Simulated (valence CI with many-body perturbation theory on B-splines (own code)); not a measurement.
**Missing levels of Rf⁹⁹⁺**

Calculated by valence CI with perturbative core correlation (CI+MBPT): three valence electrons over a frozen Dirac-Fock core [He], a basis of 11 s, 11 p, 9 d, 7 f, 5 g, 2 h, 1 i functions for each j, with the one-electron correlation potential Σ1 (screened to all orders), the two-electron term Σ2, the three-electron term Σ3, Breit, model QED; selected single and double excitations, second order for the rest (own B-spline code, finite nucleus).

The last digits are not significant, and no measured levels were compared; by estimate large intervals hold to a few tenths of a per cent, small ones and those within an open d or f shell to about a per cent.

| Level | E (Ry) |
| --- | --- |
| (2s^2 2p1/2) J=1/2 | 0.0 |
| (2s 2p1/2^2) J=1/2 | 36.6 |
| (2s^2 2p3/2) J=3/2 | ? |
| (2s 2p1/2 2p3/2) J=3/2 [a] | 585.7 |
| (2s 2p1/2 2p3/2) J=5/2 | 588.6 |
| (2s 2p1/2 2p3/2) J=3/2 [b] | ? |
| (2s 2p1/2 2p3/2) J=1/2 | 598.5 |
| (2p1/2^2 2p3/2) J=3/2 | 635.2 |
| (2s 2p3/2^2) J=5/2 | ? |
| (2s 2p3/2^2) J=1/2 | 1161.3 |
| (2s 2p3/2^2) J=3/2 | 1161.4 |
| (2p1/2 2p3/2^2) J=3/2 | 1189.1 |
| (2p1/2 2p3/2^2) J=5/2 | 1190.3 |
| (2p1/2 2p3/2^2) J=1/2 | 1197.8 |
| (2p3/2^3) J=3/2 | ? |
| (2s^2 3s) J=1/2 | 1837.6 |
| (2s^2 3p1/2) J=1/2 | 1848.8 |
| (2s 2p1/2 3s) J=1/2 [a] | 1861.4 |
| (2s 2p1/2 3s) J=3/2 | ? |
| (2s 2p1/2 3s) J=1/2 [b] | ? |

Levels are named by their leading jj configuration (3d3/2^4 stands for four electrons in 3d with j = 3/2), which in mixed levels can hold well under half, so a name can repeat and another be missing. Letters in brackets count levels of one name in rising energy.

Problem. The levels stand in rising order. What does the calculation give for the missing energies?

Solution. (2s^2 2p3/2) J=3/2 560.4; (2s 2p1/2 2p3/2) J=3/2 [b] 598.3; (2s 2p3/2^2) J=5/2 1147.9; (2p3/2^3) J=3/2 1756.0; (2s 2p1/2 3s) J=3/2 1863.8; (2s 2p1/2 3s) J=1/2 [b] 1868.6.

The calculation behind this took 94 s of wall time on one thread of Intel Xeon Platinum 8488C (Sapphire Rapids). The host was shared with other jobs.
